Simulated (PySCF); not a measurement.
Several orderings of computed values.

Each SMILES stands for a single optimised conformer of the isolated species, non-relativistic unless stated; the electronic structure was computed with PySCF and density fitting.

Dipoles, sizes and rotational constants follow the conformer. The torsions of the flexible species, by atom-mapped SMILES:
- `[CH3:1][C:2]([CH3:3])([CH3:4])[CH2:5][NH2:6]`: C1–C2–C5–N6 63°, H–N6–C5–C2 -69°, H–N6–C5–C2 173°
- `[CH2:1]=[C:2]([O:3][CH2:4][F:5])[C:6]([F:7])=[C:8]([F:9])[F:10]`: C1–C2–O3–C4 0°, C2–O3–C4–F5 180°, C1–C2–C6–F7 0°
- `[CH3:1][CH2:2][CH2:3][NH:4][CH2:5][CH3:6]`: C1–C2–C3–N4 62°, C2–C3–N4–C5 180°, C3–N4–C5–C6 -179°
- `[CH2:1]=[CH:2][C:3]#[C:4]/[CH:5]=[CH:6]/[CH:7]=[CH2:8]`: C5–C6–C7–C8 180°
- `[H]/[N:8]=[C:7]1\[C@H:3]([O:2][CH3:1])[CH2:4][C@@H:5]1[F:6]`: C1–O2–C3–C4 -77°
- `[OH:1][c:2]1[cH:3][c:4]([F:5])[cH:6][cH:7][c:8]1[F:9]`: H–O1–C2–C3 180°

The conformers of `C[C@H]1CCS(=O)(=O)O1` aren't listed.

Problem. Rank by HOMO energy, lowest first (PBE0/def2-SVPD at GFN2-xTB geometries).
A. `CC(C)(C)CN`
B. `C=C(OCF)C(F)=C(F)F`
C. `C[C@H]1CCS(=O)(=O)O1`
D. `N(CCC)CC`

Solution. C (-8.54 eV), B (-7.13 eV), A (-6.84 eV), D (-6.37 eV).

Problem. Rank by dipole moment, lowest first (PBE0/def2-SVPD at GFN2-xTB geometries).
A. `CCCNCC`
B. `N#CC#CC(F)(F)Cl`
C. `O(C(C(=C(F)F)F)=C)CF`
D. `C=CC#C/C=C/C=C`

Solution. D (0.20 D), A (0.90 D), B (1.55 D), C (2.54 D).

Problem. By how much do the two ends of that ranking differ?

Solution. By 2.34 D, between `C=C(OCF)C(F)=C(F)F` and `C=CC#C/C=C/C=C`.

Problem. Rank by HOMO–LUMO gap, lowest first (PBE0/def2-SVPD at GFN2-xTB geometries).
A. `CCCNCC`
B. `CC(C)(C)CN`
C. `[H]/N=C1/[C@@H](F)C[C@H]1OC`
D. `N#CC#CC(F)(F)Cl`
E. `C=CC#C/C=C/C=C`

Solution. E (4.27 eV), C (6.55 eV), D (6.77 eV), A (7.16 eV), B (7.46 eV).

Problem. By how much do the two ends of that ranking differ?

Solution. By 3.19 eV, between `CC(C)(C)CN` and `C=CC#C/C=C/C=C`.

Problem. Rank by electronic spatial extent ⟨r²⟩ about the centre of nuclear charge, highest first (PBE0/def2-SVPD at GFN2-xTB geometries).
A. `CCCNCC`
B. `N#CC#CC(F)(F)Cl`
C. `C=CC#C/C=C/C=C`
D. `CC(C)(C)CN`
E. `[H]/N=C1/[C@@H](F)C[C@H]1OC`

Solution. C (1888 bohr²), B (1390 bohr²), E (1047 bohr²), A (933 bohr²), D (666 bohr²).

Problem. By how much do the two ends of that ranking differ?

Solution. By 1222 bohr², between `C=CC#C/C=C/C=C` and `CC(C)(C)CN`.

Problem. Rank by lowest singlet excitation, highest first (TDDFT PBE0/def2-SVPD at GFN2-xTB geometries).
A. `CC(C)(C)CN`
B. `[H]/N=C1/[C@@H](F)C[C@H]1OC`
C. `C#C/C(C#N)=C(/F)C#N`
D. `C=C(OCF)C(F)=C(F)F`
E. `OC1=C(F)C=CC(F)=C1`

Solution. A (6.17 eV), D (5.85 eV), E (5.21 eV), B (4.68 eV), C (4.46 eV).

Problem. Give the two extremes of that set as wavelengths.

Solution. `C#C/C(C#N)=C(/F)C#N`: 278 nm; `CC(C)(C)CN`: 201 nm.

Problem. Rank by smallest rotational constant, highest first (GFN2-xTB).
A. `C(F)(C(=C)OCF)=C(F)F`
B. `CC(C)(C)CN`
C. `N#CC#CC(F)(F)Cl`
D. `CCCNCC`
E. `Oc1cc(F)ccc1F`
F. `N(/[H])=C1\[C@H](C[C@H]1OC)F`

Solution. B (2.572 GHz), D (1.392 GHz), F (1.120 GHz), E (0.915 GHz), C (0.744 GHz), A (0.600 GHz).

Problem. By how much do the two ends of that ranking differ?

Solution. By 1.972 GHz, between `CC(C)(C)CN` and `C=C(OCF)C(F)=C(F)F`.

Run times: 9 timed runs behind this (TDDFT PBE0/def2-SVPD; inputs of 8 to 19 atoms) took 11 to 99 s of wall time each (median 49 s), on one thread of various AMD EPYC, Arm Neoverse and Intel Xeon processors (where recorded). Some hosts were shared with other jobs.
